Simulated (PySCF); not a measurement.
PySCF 2.14 output of an unrestricted BP86 calculation on a single atom or ion in cc-pVDZ-X2C (9s8p6d4f1g, 100 functions), with the spin-free X2C one-electron Hamiltonian (Gaussian nucleus):

```
SCF conv_tol = 1e-09
number electrons alpha = 48  beta = 43
    A. D. Becke.,  Phys. Rev. A 38, 3098 (1988)
    J. P. Perdew.,  Phys. Rev. B 33, 8822 (1986)
cycle= 1 E= -28774.2331460202  delta_E= -0.0162  |g|= 0.05  |ddm|= 0.552
cycle= 2 E= -28774.2333830908  delta_E= -0.000237  |g|= 0.0238  |ddm|= 0.112
cycle= 3 E= -28774.2335344161  delta_E= -0.000151  |g|= 0.0088  |ddm|= 0.169
cycle= 4 E= -28774.2336055708  delta_E= -7.12e-05  |g|= 0.00477  |ddm|= 0.128
cycle= 5 E= -28774.2335369111  delta_E= 6.87e-05  |g|= 0.00643  |ddm|= 0.124
cycle= 6 E= -28774.2337166043  delta_E= -0.00018  |g|= 0.00104  |ddm|= 0.564
cycle= 7 E= -28774.2337154229  delta_E= 1.18e-06  |g|= 0.00108  |ddm|= 0.0659
cycle= 8 E= -28774.2337170347  delta_E= -1.61e-06  |g|= 0.000517  |ddm|= 0.0658
cycle= 9 E= -28774.2337174066  delta_E= -3.72e-07  |g|= 3.8e-05  |ddm|= 0.0199
cycle= 10 E= -28774.233717408  delta_E= -1.33e-09  |g|= 3.23e-06  |ddm|= 0.000935
cycle= 11 E= -28774.2337174081  delta_E= -1.02e-10  |g|= 3.35e-06  |ddm|= 0.000156
converged SCF energy = -28774.2337174081  <S^2> = 8.7506468  2S+1 = 6.0002156
```

The run itself started from symmetry-adapted Hartree-Fock orbitals and held the occupation by maximum overlap, on a logarithmic radial grid, so the iterations belong to that start.

Which element, charge and spin multiplicity is this?

Np²⁺ (neptunium, charge +2), multiplicity 6; the state was [Rn] 5f4 7s1, one real determinant (an excited configuration).

⟨L²⟩ = 34.80 against 42 for a pure I term, so this real determinant mixes terms. Spin-orbit coupling, absent here, splits the open shell strongly.
